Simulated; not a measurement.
Ga(H)2(Me)(PH3) (CH8GaP), SMILES P.[CH3][GaH2] (of its parts, which are bonded in the computed structure), neutral, multiplicity 1.

The structure is a stationary point at r2SCAN-D4/def2-SVP. The structure was generated by enumeration; whether it is a known compound was not checked.

Two levels are set side by side: PBE/def2-SVPD and CAM-B3LYP/def2-SVPD. Energy differences of separate SCF runs at the same geometry; the states with an electron removed or added have multiplicity 2 and 2. Differences are taken from unrounded values.

```
quantity                           CAM-B3LYP
---------------------------------  ---------
vertical ionisation energy (eV)         9.60
vertical singlet–triplet gap (eV)       6.53
```

What does PBE give, and how far is it from CAM-B3LYP? (Estimate from the structure and the level; the computed values follow.)


```tsv
quantity	PBE	PBE minus CAM-B3LYP
vertical ionisation energy (eV)	9.27	-0.33
vertical singlet–triplet gap (eV)	5.75	-0.79
```
